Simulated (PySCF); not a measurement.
## Ionisation energy of Hs⁹⁹⁺ by level of theory

Hs⁹⁹⁺ [He] 2s2 2p5 (2P) → Hs¹⁰⁰⁺ [He] 2s2 2p4 (3P), as a difference of total energies. Calculation: PySCF 2.14, in an uncontracted even-tempered set (17 s from 99 bohr⁻², ratio 2.2; 14 p from 130 bohr⁻², ratio 2.2; 5 d from 490 bohr⁻², ratio 2.4; 5 f from 730 bohr⁻², ratio 2.4; 4 g from 1100 bohr⁻², ratio 2.4); scalar relativity by spin-free X2C-1e. Correlated levels: nothing frozen; virtual orbitals above 40 to 60 times the deepest correlated orbital energy dropped. The calculations carry no spin-orbit coupling.

| method | ionisation energy (eV) |
| --- | --- |
| UHF | 38858.0 |
| LDA | 38845.9 |
| PBE | 38856.5 |
| PBE0 | 38857.3 |
| r2SCAN | 38866.8 |
| M06 | 38863.3 |
| M06-L | 38864.9 |
| MP2 (all electrons) | 38860.3 |
| SCS-MP2 (all electrons) | 38860.2 |

How much does correlation contribute at MP2 (all electrons)?

38860.3 − (38858.0) = 2.3 eV, measured against UHF.

Spin-orbit coupling is strong in these open shells (close to jj coupling). The scalar numbers leave it out and a first-order estimate fails, so it can dominate the gap to the real levels.

For this ion Breit and QED terms and the two-electron picture change, all absent here, outweigh the differences among the correlated methods.

For comparison: 36400 ± 500 eV (theoretical estimate listed by NIST; NIST Atomic Spectra Database, ionization energies).
